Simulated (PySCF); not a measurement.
## Basis-set dependence of population analyses: `CN[SiH2][SiH2]P`

CH₁₀NPSi₂.
Atom-mapped SMILES: `[CH3:1][NH:2][SiH2:3][SiH2:4][PH2:5]` (hydrogens: H6, H7, H8 on C1; H9 on N2; H10, H11 on Si3; H12, H13 on Si4; H14, H15 on P5)

PBE0 throughout (PySCF), one geometry, spherical d and f functions. Isolated species at its PBE0-D3(BJ)/def2-SVP geometry (one conformer only). Atoms taken as equivalent share a column and are averaged. The first 7 of 10 kinds of atom are listed.

Mulliken charges (e):

```tsv
basis	functions	C1	N2	Si3	Si4	P5	H6/H7/H8	H9
STO-3G	47	-0.151	-0.499	+0.540	+0.252	+0.141	+0.072	+0.167
6-31G	77	-0.298	-0.893	+0.688	+0.153	-0.117	+0.170	+0.335
6-31G*	102	-0.362	-0.728	+0.479	+0.069	-0.188	+0.177	+0.347
def2-SVP	132	+0.055	-0.475	+0.389	+0.071	-0.118	+0.042	+0.148
6-311+G(2d,p)	219	-0.372	-0.575	+0.418	+0.205	-0.273	+0.141	+0.217
def2-TZVP	233	-0.277	-0.432	+0.219	+0.044	-0.246	+0.126	+0.218
```

IAO charges (e):

| basis | functions | C1 | N2 | Si3 | Si4 | P5 | H6/H7/H8 | H9 |
| --- | --- | --- | --- | --- | --- | --- | --- | --- |
| STO-3G | 47 | -0.314 | -0.551 | +0.576 | +0.295 | +0.039 | +0.123 | +0.188 |
| 6-31G | 77 | -0.318 | -0.627 | +0.494 | +0.153 | -0.117 | +0.142 | +0.259 |
| 6-31G* | 102 | -0.292 | -0.654 | +0.594 | +0.233 | -0.086 | +0.134 | +0.256 |
| def2-SVP | 132 | -0.282 | -0.645 | +0.597 | +0.238 | -0.087 | +0.130 | +0.252 |
| 6-311+G(2d,p) | 219 | -0.303 | -0.679 | +0.615 | +0.253 | -0.091 | +0.139 | +0.265 |
| def2-TZVP | 233 | -0.302 | -0.679 | +0.624 | +0.257 | -0.091 | +0.138 | +0.264 |

Hirshfeld charges (e):

```csv
basis,functions,C1,N2,Si3,Si4,P5,H6/H7/H8,H9
STO-3G,47,+0.017,-0.282,+0.347,+0.203,+0.065,+0.009,+0.086
6-31G,77,-0.047,-0.254,+0.258,+0.147,-0.025,+0.037,+0.114
6-31G*,102,-0.047,-0.240,+0.240,+0.152,-0.027,+0.038,+0.120
def2-SVP,132,-0.063,-0.232,+0.265,+0.173,-0.009,+0.038,+0.116
"6-311+G(2d,p)",219,-0.067,-0.253,+0.268,+0.168,-0.011,+0.040,+0.116
def2-TZVP,233,-0.069,-0.248,+0.263,+0.167,-0.015,+0.041,+0.118
```

**Question.** Which scheme is steadiest as the basis changes?

**Answer.** Largest range over the bases for any column: Hirshfeld 0.11 e, IAO 0.16 e, Mulliken 0.47 e. Hirshfeld charges move least and Mulliken charges most, counted in e. Without the minimal STO-3G basis the ranges are Hirshfeld 0.03, IAO 0.13, Mulliken 0.47 e.

**Question.** How much do the charges still move between the two largest bases, 6-311+G(2d,p) and def2-TZVP?

**Answer.** At most, over all atoms: Mulliken 0.198 e, IAO 0.009 e, Hirshfeld 0.005 e.

**Question.** What do the same runs give for the total energy, the frontier levels and the dipole moment?

**Answer.** 
```
        basis  energy (Eh)  HOMO (eV)  LUMO (eV)  μ (D)
       STO-3G   -1006.9851      -3.24       5.56   1.22
        6-31G   -1018.5470      -6.40       0.02   2.33
       6-31G*   -1018.6653      -6.57      -0.06   2.09
     def2-SVP   -1018.3697      -6.66      -0.01   1.98
6-311+G(2d,p)   -1018.7892      -6.78      -0.53   1.81
    def2-TZVP   -1018.7993      -6.78      -0.37   1.83
```

The dipole is fixed by the density alone, so its range of 1.11 D shows that the density itself changes with the basis, not only its division among atoms.

Wall-clock times with 15 atoms in the input: PBE0/STO-3G NMR shielding, 4.4 s; PBE0/6-31G NMR shielding, 8.6 s; PBE0/6-31G* NMR shielding, 12 s; PBE0/def2-SVP NMR shielding, 14 s; PBE0/def2-TZVP NMR shielding, 35 s; PBE0/6-311+G(2d,p) NMR shielding, 36 s. They ran on one thread (processor not recorded). This isn't a like-for-like benchmark.
